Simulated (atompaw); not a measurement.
Logarithmic derivatives: copper (Cu), PAW (atompaw)

atompaw 4.2.0.5 input, output lines left out:

```
Cu 29
GGA-PBESOL scalarrelativistic loggrid 1500 logderivrange -3 5 201
4 4 3 0 0 0
4 0 0.5
4 1 0
0 0 0
c
c
c
v
c
c
v
v
2
2.75 1.22 2.10 2.40
y
-0.25
n
y
0.3
n
y
-0.15
n
custom polynom vanderbiltortho sinc
3 0 ultrasoft
2.75
2.75
2.75
2.75
0.75
0.75
```

The phase is arctan(r·u′/u) with u = r·R(r), unwrapped; energies in Ry, scanned from -3 to 5 Ry. A pole is an energy at which the radial function vanishes at the test radius. The pseudo phase is shifted by a multiple of π to meet the all-electron one at the reference energy, and phase errors are pseudo minus all-electron; the curves can meet again beyond the range given. Levels narrower than the energy grid can be missing from the lists of poles.

```tsv
channel	radius (bohr)	reference energy (Ry)	poles, all-electron	poles, pseudo	unbroken range about the reference energy with phases within 0.05 rad	phase error 1 Ry above the reference energy (rad)
s	2.75	-0.59	0.60	0.60	the whole range	-0.000
p	2.75	-0.24	1.56	1.56	below 3.6	-0.000
d	2.75	-0.67	-0.60, 3.34	-0.60, 3.11	below 3.6	-0.000
```

Phases in the p channel:

```
E (Ry)  all-electron  pseudo
 -3.00         1.338   1.338
 -2.76         1.325   1.325
 -2.52         1.311   1.311
 -2.28         1.293   1.293
 -2.04         1.272   1.272
 -1.80         1.246   1.246
 -1.56         1.212   1.212
 -1.32         1.166   1.165
 -1.08         1.100   1.100
 -0.84         0.999   0.999
 -0.60         0.827   0.827
 -0.36         0.496   0.496
 -0.12        -0.112  -0.112
  0.12        -0.748  -0.748
  0.36        -1.107  -1.107
  0.60        -1.294  -1.294
  0.84        -1.403  -1.403
  1.08        -1.476  -1.476
  1.32        -1.529  -1.529
  1.56        -1.571  -1.571
  1.80        -1.607  -1.607
  2.04        -1.639  -1.640
  2.28        -1.670  -1.672
  2.52        -1.702  -1.705
  2.76        -1.736  -1.742
  3.00        -1.776  -1.785
  3.24        -1.825  -1.842
  3.48        -1.889  -1.922
  3.72        -1.982  -2.050
  3.96        -2.130  -2.293
  4.20        -2.397  -2.819
  4.44        -2.899  -3.617
  4.68        -3.558  -4.109
  4.92        -4.002  -4.337
```

Cost: the atompaw run behind this took 2.4 s (wall time) on one thread (processor not recorded).
